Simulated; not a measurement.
The numbers below are computed, except where a source is named.
Ds, 110 electrons, occupied as [Rn] 5f14 6d9 7s1 (a chosen configuration; the ground configuration is not known). Level of theory: Dirac Kohn-Sham, PBE, spin-unpolarised, spherical densities, finite nucleus; open shells are shared between the two j in proportion to 2j + 1; Fermi nuclear charge, rms radius 6.05 fm (estimated from 0.836 A^(1/3) + 0.57 fm) (a radial shooting solver on a logarithmic mesh with Libxc functionals).

Unscreened Slater integrals over Kohn-Sham orbitals (cm^-1). Large and small components are both included. Empty in this configuration: 7p1/2.

integral          value
F0(6d5/2,6d5/2)   98632
F2(6d5/2,6d5/2)   50641
F4(6d5/2,6d5/2)   33267
F0(6d5/2,6d3/2)  103260
F2(6d5/2,6d3/2)   53078
G2(6d5/2,6d3/2)   52757
G4(6d5/2,6d3/2)   34802
F0(6d5/2,7s1/2)   83014
G2(6d5/2,7s1/2)   31997
F0(6d5/2,6p3/2)  116910
F2(6d5/2,6p3/2)   55275
G1(6d5/2,6p3/2)   62068
G3(6d5/2,6p3/2)   38688
F0(6d5/2,7p1/2)   66286
G3(6d5/2,7p1/2)   14972
F0(6d3/2,6d3/2)  108590
F2(6d3/2,6d3/2)   56449
F0(6d3/2,7s1/2)   85455
G2(6d3/2,7s1/2)   28661
F0(6d3/2,6p3/2)  124860
F2(6d3/2,6p3/2)   62037
G1(6d3/2,6p3/2)   73726
G3(6d3/2,6p3/2)   45922
F0(6d3/2,7p1/2)   67501
G1(6d3/2,7p1/2)   18560
F0(7s1/2,7s1/2)   74676
F0(7s1/2,6p3/2)   91554
G1(7s1/2,6p3/2)   12485
F0(7s1/2,7p1/2)   62211
G1(7s1/2,7p1/2)   38227
F0(6p3/2,6p3/2)  152070
F2(6p3/2,6p3/2)   83142
F0(6p3/2,7p1/2)   70301
G2(6p3/2,7p1/2)  4265.2
F0(7p1/2,7p1/2)   54500

Run time: the run behind this took 0.2 s of wall time on one thread (processor not recorded).
